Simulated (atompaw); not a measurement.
Si PAW (atompaw): all-electron and pseudo phase curves

Si (Z = 14), PAW, made with atompaw 4.2.0.5 (PBEsol, non-relativistic). Core [Ne], reference 3s2 3p2. Waves: 3s (bound): rc 2.25 bohr; 3s channel at 0.15 Ry: rc 2.25 bohr; 3p (bound): rc 2.25 bohr; 3p channel at 0.55 Ry: rc 2.25 bohr; 3d channel at 0.2 Ry: rc 2.10 bohr; 3d channel at 1.1 Ry: rc 2.25 bohr. Local part: bessel scheme, radius 2.00 bohr. Core correction: smooth core density matched at 1.85 bohr. Augmentation charge: gaussian compensation charge, radius 1.75 bohr; PAW radius 2.25 bohr; waves and projectors: custom polynom vanderbiltortho.

The phase is arctan(r·u′/u) with u = r·R(r), unwrapped; energies in Ry, scanned from -3 to 5 Ry. A pole is an energy at which the radial function vanishes at the test radius. The pseudo phase is shifted by a multiple of π to meet the all-electron one at the reference energy, and phase errors are pseudo minus all-electron; the curves can meet again beyond the range given. Levels narrower than the energy grid can be missing from the lists of poles.

```tsv
channel	radius (bohr)	reference energy (Ry)	poles, all-electron	poles, pseudo	unbroken range about the reference energy with phases within 0.05 rad	phase error 1 Ry above the reference energy (rad)
s	2.25	-0.79	0.95	0.95	below 3.9	+0.000
p	2.25	-0.30	1.86	1.86	below 5.0	+0.000
d	2.25	0.20	2.75	2.75	below 4.9	+0.000
```

Phases in the s channel:

```tsv
E (Ry)	all-electron	pseudo
-3.00	1.217	1.217
-2.76	1.186	1.186
-2.52	1.147	1.147
-2.28	1.096	1.095
-2.04	1.024	1.023
-1.80	0.917	0.917
-1.56	0.746	0.746
-1.32	0.455	0.455
-1.08	-0.023	-0.023
-0.84	-0.569	-0.569
-0.60	-0.954	-0.954
-0.36	-1.178	-1.178
-0.12	-1.314	-1.314
0.12	-1.404	-1.404
0.36	-1.468	-1.468
0.60	-1.516	-1.516
0.84	-1.556	-1.556
1.08	-1.588	-1.588
1.32	-1.617	-1.617
1.56	-1.643	-1.643
1.80	-1.668	-1.669
2.04	-1.692	-1.693
2.28	-1.716	-1.718
2.52	-1.742	-1.745
2.76	-1.770	-1.774
3.00	-1.800	-1.808
3.24	-1.836	-1.848
3.48	-1.878	-1.897
3.72	-1.931	-1.963
3.96	-1.999	-2.056
4.20	-2.091	-2.198
4.44	-2.224	-2.435
4.68	-2.425	-2.845
4.92	-2.731	-3.414
```

Time and hardware: the atompaw run behind this took 0.27 s of wall time on one thread (processor not recorded).
